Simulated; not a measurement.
Cost against result

Saddle point of C$_{2}$H$_{9}$BO, closed shell (CH₅B ([BH2][CH3]) + CH₄O ([CH3][OH]) → CH₅BO ([BH2][O][CH3]) + CH₄; bonds formed: C2–H5; dative contacts that become bonds: B1–O6; bonds broken: B1–C2, H5–O6), PBE0-D4/def2-TZVP structure:

| atom | x (Å) | y (Å) | z (Å) |
| --- | --- | --- | --- |
| B1 | -0.3903 | -0.6862 | 0.5854 |
| C2 | -0.6913 | 0.9925 | 1.1029 |
| H3 | -1.3616 | -1.3258 | 0.8713 |
| H4 | 0.6723 | -1.0148 | 1.0377 |
| H5 | -0.5226 | 0.5027 | -0.1738 |
| O6 | -0.3246 | -0.4464 | -0.9564 |
| C7 | 0.9702 | -0.4587 | -1.5230 |
| H8 | -0.7345 | 0.6375 | 2.1347 |
| H9 | -1.6557 | 1.4619 | 0.8944 |
| H10 | 0.1092 | 1.7353 | 1.0592 |
| H11 | 1.6474 | 0.2251 | -0.9985 |
| H12 | 0.8933 | -0.1563 | -2.5687 |
| H13 | 1.3882 | -1.4668 | -1.4651 |

Barriers are electronic and count from the start structure reached by relaxing down the imaginary mode.

Basis: as named in each row; cores frozen in the correlated methods. B3LYP uses VWN-RPA correlation. Extrapolation: Hartree–Fock as exp(−7.88 √X), correlation as X^−2.97.

Times are rough, for one single point on 4 threads of a shared host (Intel Xeon 6975P-C).

The estimate by CCSD(T) at an estimated basis limit (MP2 extrapolated from triple and quadruple zeta, plus CCSD(T) − MP2 in triple zeta) is 1.300 eV.

| method | basis | time (s) | barrier (eV) | method less estimate |
| --- | --- | --- | --- | --- |
| HF | STO-3G | under 1 | 2.909 | 1.609 |
| PBE-D4 | STO-3G | under 1 | 1.478 | 0.178 |
| SPW92 | def2-SVP | under 1 | 0.772 | -0.528 |
| B3LYP-D4 | 6-31G | under 1 | 1.414 | 0.113 |
| PBE-D4 | def2-SVP | under 1 | 0.926 | -0.374 |
| PBE0-D4 | def2-SVP | under 1 | 1.106 | -0.194 |
| SPW92 | def2-TZVPP | under 1 | 0.846 | -0.454 |
| PBE-D4 | def2-TZVPP | under 1 | 0.986 | -0.314 |
| BLYP-D4 | def2-TZVPP | 1 | 1.137 | -0.163 |
| wB97M-V | def2-SVP | 1 | 1.211 | -0.089 |
| B3LYP-D4 | def2-TZVPP | 1 | 1.249 | -0.051 |
| BHLYP-D4 | def2-TZVPP | 1 | 1.442 | 0.142 |
| PBE0-D4 | def2-TZVPP | 2 | 1.142 | -0.158 |
| CAM-B3LYP-D4 | def2-TZVPP | 2 | 1.286 | -0.015 |
| r2SCAN-D4 | def2-TZVPP | 2 | 1.104 | -0.196 |
| r2SCAN0-D4 | def2-TZVPP | 2 | 1.211 | -0.089 |
| CCSD(T) | def2-SVP | 2 | 1.357 | 0.056 |
| B2PLYP | def2-TZVPP | 3 | 1.272 | -0.028 |
| PBE-QIDH | def2-TZVPP | 3 | 1.243 | -0.057 |
| RPA on PBE | def2-TZVPP | 3 | 1.303 | 0.003 |
| wB97M-V | def2-TZVPP | 3 | 1.264 | -0.036 |
| wB97X-V | def2-TZVPP | 4 | 1.266 | -0.035 |
| B97M-V | def2-TZVPP | 4 | 1.276 | -0.024 |
| MP2 | def2-QZVPP | 13 | 1.213 | -0.087 |
| CCSD(T) | def2-TZVPP | 39 | 1.315 | 0.015 |

All methods are single points on the PBE0-D4 structures.

The T1 diagnostic stays at or below 0.013.

The step is the kind of ligand exchange by which a precursor binds to a hydroxyl group, or is hydrolysed, in atomic layer deposition of oxides.

Labels in which every atom is bracketed show which atoms are joined, not bond orders.
